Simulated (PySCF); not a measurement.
Input for PySCF:
```python
from pyscf import gto, scf, dft

mol = gto.Mole()
mol.atom = '''
    C     0.00184574    0.00147866    0.33702587
    H     0.00789083    0.00632154    1.44084271
    F     0.02727377    1.24268325   -0.13386700
    F     1.32702218   -0.80841940   -0.24831312
    F    -1.09136790   -0.59793163   -0.11966522
'''
mol.basis = 'def2-sv(p)'
mol.verbose = 4
mol.build()

mf = dft.RKS(mol)
mf.xc = 'b3lyp'
mf.kernel()
mo_i, mo_e, stable_i, stable_e = mf.stability(internal=True, external=True, return_status=True, nroots=6, tol=1e-6)
print('internally stable:', stable_i, ' externally stable:', stable_e)
if not stable_e:
    umf = mf.to_uhf() if not hasattr(mf, 'xc') else mf.to_uks()
    umf.scf_summary = {}
    umf.kernel(umf.make_rdm1(mo_e, umf.mo_occ))
```

Problem. Predict the HOMO energy from B3LYP/def2-SV(P) run with PySCF.

Solution. -10.27 eV

Problem. Estimate the Mulliken (on the basis functions themselves) charges in atom order that B3LYP/def2-SV(P) returns for this input.

Solution. C1 0.51, H2 0.12, F3 -0.15, F4 -0.34, F5 -0.15

Problem. Give the total energy at the level B3LYP/def2-SV(P).

Solution. -9195.5970 eV

Problem. Estimate the number of basis functions that B3LYP/def2-SV(P) returns for this input.

Solution. 58

Problem. What HOMO-LUMO gap does B3LYP/def2-SV(P) give?

Solution. 9.80 eV
